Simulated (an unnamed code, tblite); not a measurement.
Removing an electron: [Cu(CN)2F2]2- (CuC₂N₂F₂²⁻). Charge -2, multiplicity 2. Geometry: B3LYP-D4/def2-SVPD. The unnamed code, gas phase; energy differences of separate SCF runs; the oxidised species is a singlet (the triplet lies 0.41 eV higher at PBE0-D4/def2-TZVPD).

```xyz
7

Cu    0.2906   -0.0106   -0.5362
C     0.1730   -1.4057    0.9441
N     0.0555   -2.2334    1.7630
C    -0.8618    1.4312    0.3267
N    -1.4699    2.2855    0.8463
F    -0.3164    0.3414   -2.3423
F     2.1289   -0.4084   -1.0015
```

The xTB rows come from tblite. A multiply charged anion in the gas phase is held together partly by the finite basis. No other spin state of charge -2 was run.

```json
{"level": "GFN1-xTB", "−HOMO (eV)": "–", "vertical IE (eV)": "3.29", "−LUMO (eV)": "–", "HOMO–LUMO gap (eV)": "–", "remarks": "–"}
{"level": "GFN2-xTB", "−HOMO (eV)": "–", "vertical IE (eV)": "2.88", "−LUMO (eV)": "–", "HOMO–LUMO gap (eV)": "–", "remarks": "–"}
{"level": "PBE-D4/def2-TZVPD", "−HOMO (eV)": "-2.90", "vertical IE (eV)": "-0.10", "−LUMO (eV)": "-3.90", "HOMO–LUMO gap (eV)": "1.00", "remarks": "HOMO above zero (-2 doublet)"}
{"level": "r2SCANh-D4/def2-TZVPD", "−HOMO (eV)": "-1.59", "vertical IE (eV)": "0.64", "−LUMO (eV)": "-4.77", "HOMO–LUMO gap (eV)": "3.18", "remarks": "HOMO above zero (-2 doublet)"}
{"level": "PBE0-D4/def2-TZVPD", "−HOMO (eV)": "-0.80", "vertical IE (eV)": "0.93", "−LUMO (eV)": "-5.56", "HOMO–LUMO gap (eV)": "4.76", "remarks": "HOMO above zero (-2 doublet)"}
```

  A HOMO above zero means that the electron is unbound at that level or that self-interaction error raises the level; the energy of removing that electron tells which. HOMO and LUMO are the levels of the spin that leaves or enters (xTB has no such levels and no spin-polarisation term). Other spin states of the ions may lie lower, which would lower the ionisation energy or raise the affinity. Raw xTB energy differences between charge states are shifted by several eV; the methods need an empirical correction for them.

Wall-clock times with 7 atoms in the input: PBE-D4/def2-TZVPD single point in the unnamed code (2 runs), 5 to 10 s each on 4 threads; PBE0-D4/def2-TZVPD single point in the unnamed code (2 runs), 10 to 24 s each on 4 threads; r2SCANh-D4/def2-TZVPD single point in the unnamed code (2 runs), 14 to 33 s each on 4 threads. They ran on Arm Neoverse N1. Each time covers all that its run computed. The hosts were shared, and the unnamed code was a development build.
